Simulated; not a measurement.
The mean radii <r> (bohr) of the occupied orbitals of an atom or ion are listed with their occupations. Calculated with a radial shooting solver on a logarithmic mesh with Libxc functionals: non-relativistic Kohn-Sham, PBE, spin-polarised, spherical densities, point nucleus.

| orbital | occ. | <r> |
|---|---|---|
| 1s down | 1 | 0.01591 |
| 1s up | 1 | 0.01591 |
| 2s up | 1 | 0.06652 |
| 2s down | 1 | 0.06652 |
| 2p up | 3 | 0.05607 |
| 2p down | 3 | 0.05607 |
| 3s up | 1 | 0.1652 |
| 3s down | 1 | 0.1652 |
| 3p up | 3 | 0.1565 |
| 3p down | 3 | 0.1565 |
| 3d up | 5 | 0.1355 |
| 3d down | 5 | 0.1354 |
| 4s up | 1 | 0.3506 |
| 4s down | 1 | 0.3505 |
| 4p up | 3 | 0.3494 |
| 4p down | 3 | 0.3493 |
| 4d up | 5 | 0.3443 |
| 4d down | 5 | 0.3443 |
| 4f up | 7 | 0.3287 |
| 4f down | 7 | 0.3286 |
| 5s up | 1 | 0.7188 |
| 5s down | 1 | 0.7167 |
| 5p up | 3 | 0.7476 |
| 5p down | 3 | 0.7452 |
| 5d up | 5 | 0.8261 |
| 5d down | 5 | 0.8235 |
| 6s up | 1 | 1.620 |
| 6s down | 1 | 1.653 |
| 6p up | 3 | 1.831 |
| 6p down | 3 | 1.885 |
| 5f up | 7 | 1.190 |
| 7s up | 1 | 4.728 |
| 7s down | 1 | 4.891 |

Name the element and its charge. Open shells, if any, are filled with parallel spins first.

Answer. Z = 95, americium, charge 0: Am in [Rn] 5f7 7s2. The 1s radius gives Z: for a bare nucleus <r> = 1.5/Z, 0.01579 bohr for Z = 95, and screening makes it slightly larger (0.01591 here). The occupations add up to 95, and the charge is Z minus that.

The calculation behind this took 0.37 s on one thread (processor not recorded).
